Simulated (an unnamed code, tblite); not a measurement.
Cost and result up the ladder for In10Sb11H28⁺, a nanocrystal cut from wurtzite InSb (hydrogen-capped) (49 atoms). The state is a singlet with charge 1. Geometry: PBE-D4/def2-SVP.

```
atom    x (Å)    y (Å)    z (Å)
 Sb1  -3.9286   0.0599   3.6303
 In2  -0.9885   0.3613   4.1008
 Sb3   0.5192  -4.3157   1.7790
 In4   3.5097  -4.4203   1.8436
 Sb5  -3.6225  -2.4919   0.2388
 In6  -5.2868  -0.3188   1.1385
 In7  -0.7298  -2.3256   0.1709
 Sb8  -0.0925   0.1389   1.3733
 Sb9   3.6387  -2.1027   0.0780
In10   2.7742   0.3643   1.2480
Sb11  -3.9843   1.8590  -0.2262
In12  -1.1025   2.1572  -0.3098
Sb13  -0.2251   4.6174   0.8234
Sb14   3.2435   2.6382  -0.4291
In15   2.7060   5.2223   0.8113
Sb16   0.0038  -2.4121  -2.5427
In17   2.8801  -2.6229  -2.6073
In18  -1.9440  -0.5500  -3.6245
Sb19  -0.3463   1.7913  -2.9938
Sb20   3.5208  -0.1241  -3.9010
In21   2.4575   2.4516  -3.1502
 H22  -4.6149  -1.1784   4.6029
 H23  -4.8314   1.3377   4.3392
 H24  -0.6247  -1.1246   4.9142
 H25  -0.8929   2.0272   4.5671
 H26  -0.2397  -4.1202   3.3065
 H27  -0.2694  -5.7852   1.3711
 H28   3.8653  -3.8901   3.4487
 H29   3.8422  -5.8384   0.9140
 H30  -4.0347  -3.7860   1.2948
 H31  -4.2422  -3.2172  -1.1854
 H32  -7.0003  -0.4798   0.9645
 H33   5.3282  -1.8408  -0.1285
 H34   3.4767   0.5923   2.8294
 H35  -4.6199   3.2603   0.5431
 H36  -4.6906   2.1588  -1.7590
 H37  -0.9688   4.6246   2.3708
 H38  -1.2366   5.8190   0.1300
 H39   4.9565   2.6188  -0.6059
 H40   3.1166   5.1081   2.4853
 H41   2.8169   6.4475  -0.4022
 H42  -0.5462  -3.9935  -2.9415
 H43   3.4435  -4.0269  -3.4580
 H44  -3.1159  -0.5056  -2.3004
 H45  -2.2266  -0.7551  -5.3169
 H46  -1.1405   3.1422  -3.7053
 H47   5.2299   0.0247  -3.8382
 H48   3.4179  -0.3150  -5.6050
 H49   2.7993   3.7182  -4.2865
```

The unnamed code on 4 threads of AMD EPYC 7R13 on a shared host and a share (37 GiB) of an NVIDIA H100 80GB HBM3; xTB runs through tblite. Times are rough, summed over both states, and most runs start from the orbitals of an earlier one. PBE0-D4/def2-SVP serves as the yardstick here, not as an exact answer. The other state is a triplet.

In the def2 sets In, Sb take a core potential; there is no spin–orbit coupling. The xTB rows come from tblite. Single mean-field runs in def2-SVP are fitted with def2-universal-jkfit. HOMO above LUMO, or a gap near zero within one spin, warns that the state may not be the lowest or that an electron is smeared out.

xTB has no spin-polarisation term.

```tsv
level	functions	vertical triplet (eV)	difference from PBE0-D4/def2-SVP (eV)	remarks
PBE0-D4/def2-SVP (with forces)	686	3.28	0.00	–
GFN2-xTB	217	2.26	-1.01	–
PBE-D4/def2-SVP (with forces)	686	2.64	-0.63	gap within one spin near zero (triplet)
GFN1-xTB	245	1.72	-1.55	–
```

Estimate how long each takes.

PBE-D4/def2-SVP (with forces) 36 s; PBE0-D4/def2-SVP (with forces) 73 s. On shared hardware such times vary by a factor of up to 3.

Wall-clock times with 49 atoms in the input: PBE-D4/def2-SVP single point in the unnamed code (2 runs), 15 to 21 s each on one NVIDIA H100 GPU, with 4 threads; PBE0-D4/def2-SVP single point in the unnamed code (2 runs), 21 to 52 s each on one NVIDIA H100 GPU, with 4 threads. They ran on 4 threads of AMD EPYC 7R13, plus one NVIDIA H100 GPU. The times give a sense of scale, and aren't a controlled comparison. The machines and some GPUs were shared, and the unnamed code was a development build.
